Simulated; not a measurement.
A set of 12 reactions (ligand exchange), with CCSD(T)/CBS values in kJ/mol:

| reaction | ΔE |
| --- | --- |
| `[OH][Al]([SiH3])[Br]` + H–F → `[OH][Al]([F])[Br]` + SiH₄ | -163.5 |
| `O[SiH](Cl)C1=CC1` + `[SH][GeH2][Cl]` → `O[SiH](Cl)[S][GeH2][Cl]` + `C1=CC1` | -40.6 |
| `C[SiH]([AlH2])[SiH3]` + `O[SiH3]` → `C[SiH]([AlH2])O[SiH3]` + SiH₄ | -91.6 |
| `BCOC[SiH3]` + `[OH][In]([OH])[OH]` → `[OH][In]([OH])[O][SiH3]` + `BCOC` | -124.2 |
| `CN(P)[CH2][AlH2]` + `OC[SiH2]S` → `[AlH2][O]C[SiH2]S` + `CN(C)P` | -174.6 |
| `[SiH3]C[BH][AlH][SiH3]` + `O[SiH3]` → `[SiH3][O][AlH][SiH3]` + `BC[SiH3]` | -191.5 |
| `OB(F)N[SiH3]` + H–F → `FB(F)N[SiH3]` + H₂O | -16.0 |
| `CC(N)[SiH2]F` + `[SiH3]N[SiH3]` → `F[SiH2]N([SiH3])[SiH3]` + `CCN` | -93.3 |
| `BCS[SiH2][SiH3]` + `CC=N` → `BN=CC` + `CS[SiH2][SiH3]` | -116.4 |
| `C=C([SiH3])[SiH2]C` + `[NH2][SnH3]` → `C[SiH2][NH][SnH3]` + `C=C[SiH3]` | -57.7 |
| `C[O][Al]([CH3])[Cl]` + H–F → `C[O][Al]([F])[Cl]` + CH₄ | -172.1 |
| `C[SiH2][Zn][F]` + NH₃ → `C[SiH2][Zn][NH2]` + H–F | 73.5 |

Computed with an electronic-structure code on PBE0-D4/def2-TZVP structures; ΔE is electronic, products minus reactants. CBS: MP2 limit from def2 TZ/QZ plus the TZ coupled-cluster correction, frozen cores. This one scheme is used for every species. DFT in def2-TZVPP. B3LYP here is the variant with VWN-RPA as its local correlation; programs differ in this. Elements past krypton have def2 core potentials. For Br, Ge, In, Sn outer-core shells are correlated without core-valence functions, which leaves a few kJ/mol of doubt a bond. Scalar relativity is left out up to krypton. One conformer a species, not always the lowest.

(1) Give the mean, mean absolute and largest difference (level minus CCSD(T)/CBS, kJ/mol) for: r2SCAN-D4, PBE0-D4, B3LYP-D4, ωB97X-V, ωB97M-V, PBE0, HF/def2-TZVPP, MP2/def2-TZVPP, SCS-MP2/def2-TZVPP, CCSD/def2-TZVPP, HF/def2-QZVPP, MP2/def2-QZVPP, SCS-MP2/def2-QZVPP, HF/CBS(def2). (Best estimate.)

The largest T1 diagnostic in the set is 0.017, for `[OH][In]([OH])[OH]` (customary mark 0.02).

CCSD(T)/CBS is a level of theory with its own doubt, and the functionals carry their triple-zeta basis error, so these figures describe this set and don't rank the functionals.

Results:

(1) Computed: 
```json
{"level": "r2SCAN-D4", "mean": "0.6", "mean absolute": "5.0", "largest": "-15.5"}
{"level": "PBE0-D4", "mean": "6.9", "mean absolute": "8.8", "largest": "17.6"}
{"level": "B3LYP-D4", "mean": "-1.6", "mean absolute": "4.9", "largest": "-14.4"}
{"level": "ωB97X-V", "mean": "0.7", "mean absolute": "2.1", "largest": "6.2"}
{"level": "ωB97M-V", "mean": "0.1", "mean absolute": "2.6", "largest": "-5.8"}
{"level": "PBE0", "mean": "6.3", "mean absolute": "8.6", "largest": "18.0"}
{"level": "HF/def2-TZVPP", "mean": "-12.5", "mean absolute": "19.1", "largest": "-37.3"}
{"level": "MP2/def2-TZVPP", "mean": "-3.6", "mean absolute": "4.3", "largest": "-9.7"}
{"level": "SCS-MP2/def2-TZVPP", "mean": "-5.4", "mean absolute": "6.3", "largest": "-14.6"}
{"level": "CCSD/def2-TZVPP", "mean": "-2.1", "mean absolute": "3.6", "largest": "6.8"}
{"level": "HF/def2-QZVPP", "mean": "-13.5", "mean absolute": "20.8", "largest": "-39.7"}
{"level": "MP2/def2-QZVPP", "mean": "-3.7", "mean absolute": "4.1", "largest": "-9.5"}
{"level": "SCS-MP2/def2-QZVPP", "mean": "-5.5", "mean absolute": "6.1", "largest": "-15.1"}
{"level": "HF/CBS(def2)", "mean": "-13.6", "mean absolute": "21.0", "largest": "-40.0"}
```

Wall times of runs on species here (2 to 15 atoms): PBE0-D4/def2-TZVPP single point (43 runs), 0.15 to 7.5 s each on 2 to 4 threads, plus one NVIDIA H100 GPU for one of the runs; B3LYP-D4/def2-TZVPP single point (43 runs), 0.25 to 12 s each on 2 to 4 threads, plus one NVIDIA H100 GPU for one of the runs; B97M-V/def2-TZVPP single point (38 runs), 0.45 to 17 s each on 2 to 4 threads; wB97M-V/def2-TZVPP single point (43 runs), 0.55 to 22 s each on 2 to 4 threads, plus one NVIDIA H100 GPU for one of the runs; PBE0-D4/def2-TZVP relaxation (43 runs), 0.76 s to 3 min each on 2 to 4 threads, plus one NVIDIA H100 GPU for one of the runs; PBE0-D4/def2-TZVP vibrational analysis (38 runs), 0.8 s to 4.9 min each on 2 to 4 threads. They ran on various AMD EPYC, Arm Neoverse and Intel Xeon processors (where recorded). Some hosts and some GPUs were shared, so the times are rough. The program was a development build.
